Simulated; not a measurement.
Neutral bohrium inside a hard spherical wall (all orbitals vanish at R), configuration held at [Rn] 5f14 6d5 7s2 and not refilled when levels cross. Method: scalar-relativistic Kohn-Sham, PBEsol, spin-polarised, spherical densities, finite nucleus; open shells are filled with parallel spins first (spin-orbit coupling, left out, can overturn this in heavy ions); Fermi nuclear charge, rms radius 5.97 fm (estimated from 0.836 A^(1/3) + 0.57 fm); computed with a radial shooting solver on a logarithmic mesh with Libxc functionals. Eigenvalues in eV for spin up, with the zero of energy where the potential of the charges vanishes at infinity; a dash marks a level that is unbound or too diffuse for the functional's potential to be trusted. A positive occupied level is held by the wall or, in an anion where self-interaction has pushed it up, behind a barrier. The pressure on the wall is -dE/dV.

R (bohr)  E (hartree)  kinetic (hartree)    e(6p)    e(5f)   e(7s)   e(6d)  e(7p, empty)  e(7d, empty)  pressure (GPa)
free      -41470.6277          52882.803  -44.314  -35.998  -8.049  -5.329        -1.362             -               0
20        -41470.6277          52882.803  -44.314  -35.998  -8.049  -5.329        -1.362             -        < 0.0001
12        -41470.6277          52882.803  -44.313  -35.996  -8.048  -5.327        -1.332         2.013        0.000295
10        -41470.6276          52882.806  -44.298  -35.981  -8.036  -5.314        -1.244         2.929         0.00591
8         -41470.6251          52882.831  -44.170  -35.851  -7.937  -5.201        -0.863         4.968           0.128
7         -41470.6178          52882.894  -43.911  -35.582  -7.727  -4.972        -0.295         7.023           0.625
6         -41470.5902          52883.094  -43.221  -34.860  -7.133  -4.362         1.034        10.736            3.26
4         -41470.0241          52886.015  -37.191  -28.223   0.057   1.577        13.965        35.656             130
3         -41467.6794          52896.300  -26.298  -15.609  20.904  15.081        46.881        84.542            1340
2.5       -41463.0984          52915.611  -12.729   -0.551  53.746  33.841        93.555        145.65            5690
2         -41447.8514          52976.379   21.478   32.254  141.58  81.553        206.94        282.70           32300

Run times: 11 timed runs behind this took 0.37 to 0.56 s of wall time each (median 0.44 s), on one thread (processor not recorded).
